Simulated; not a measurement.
The numbers below are computed, except where a source is named.
Initial-state core-level shifts of neutral curium when its valence configuration changes from [Rn] 5f7 6d1 7s2. Code: a radial shooting solver on a logarithmic mesh with Libxc functionals. Model: scalar-relativistic Kohn-Sham, BLYP, spin-polarised, spherical densities, point nucleus; open shells are filled with parallel spins first (spin-orbit coupling, left out, can overturn this in heavy ions). Shifts are changes of the shell-averaged eigenvalues in eV (positive: less bound).

valence                   1s       3p       3d       5s
5f8 6d1 7s1           +4.835   +5.325   +5.315   +5.246
5f8 7s2               +4.333   +4.822   +4.807   +4.725
5f7 7s2 7p1           -2.673   -2.676   -2.682   -2.687
5f7 6d1 7s1.5 7p0.5   -0.744   -0.740   -0.740   -0.740
5f5 6d3 7s2          -10.287  -11.658  -11.619  -11.135
5f8 7s1 7p1           +2.840   +3.346   +3.332   +3.246
5f7.5 6d1 7s1 7p0.5   +1.904   +2.173   +2.168   +2.121
5f6 6d1 7s2 7p1       -7.879   -8.533   -8.521   -8.322
5f7 6d3               +1.486   +1.521   +1.529   +1.545

Timing: 10 timed runs behind this needed 0.49 to 0.64 s of wall time each (median 0.52 s), on one thread of Arm Neoverse N1. The hosts were shared, so the times are rough.
